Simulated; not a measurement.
Question: Coulomb parameter of the 4f shell of the neodymium ion Nd3+ in the model configuration [Xe] 4f2 6s1, as a second difference U = [E(n + 0.5) + E(n - 0.5) - 2 E(n)] / (0.5)^2 with all orbitals relaxed. "Bare": the charge of the atom changes with n. "Screened": the 6s shell takes up the change at fixed total charge, which measures U(4f,4f) + U(6s,6s) - 2 U(4f,6s). All-electron calculation, scalar-relativistic Kohn-Sham, LDA (Slater exchange, Perdew-Wang correlation), spin-unpolarised, spherical densities, point nucleus. Program: a radial shooting solver on a logarithmic mesh with Libxc functionals. Estimate both.

Answer: U(bare) = 19.285 eV, U(screened by 6s) = 8.247 eV, against the Slater integral F0(4f,4f) = 27.753 eV with frozen orbitals.

Run times: 5 timed runs behind this needed 0.13 s of wall time each, on one thread (processor not recorded).
